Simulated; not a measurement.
Problem. The mean radii <r> (bohr) of the occupied orbitals of an atom or ion are listed with their occupations. Calculated with a radial shooting solver on a logarithmic mesh with Libxc functionals: non-relativistic Kohn-Sham, LB94 model potential, spin-polarised, spherical densities, point nucleus.

| orbital | occ. | <r> |
|---|---|---|
| 1s up | 1 | 0.01590 |
| 1s down | 1 | 0.01590 |
| 2s up | 1 | 0.06630 |
| 2s down | 1 | 0.06630 |
| 2p up | 3 | 0.05586 |
| 2p down | 3 | 0.05586 |
| 3s down | 1 | 0.1614 |
| 3s up | 1 | 0.1613 |
| 3p up | 3 | 0.1525 |
| 3p down | 3 | 0.1526 |
| 3d up | 5 | 0.1316 |
| 3d down | 5 | 0.1316 |
| 4s up | 1 | 0.3064 |
| 4s down | 1 | 0.3060 |
| 4p up | 1 | 0.3004 |

Name the element and its charge. Open shells, if any, are filled with parallel spins first.

Solution. Z = 95, americium, charge +64: Am64+ in [Ar] 3d10 4s2 4p1. The 1s radius gives Z: for a bare nucleus <r> = 1.5/Z, 0.01579 bohr for Z = 95, and screening makes it slightly larger (0.01590 here). The occupations add up to 31, and the charge is Z minus that.

The run behind this took 0.13 s of wall time on one thread (processor not recorded).
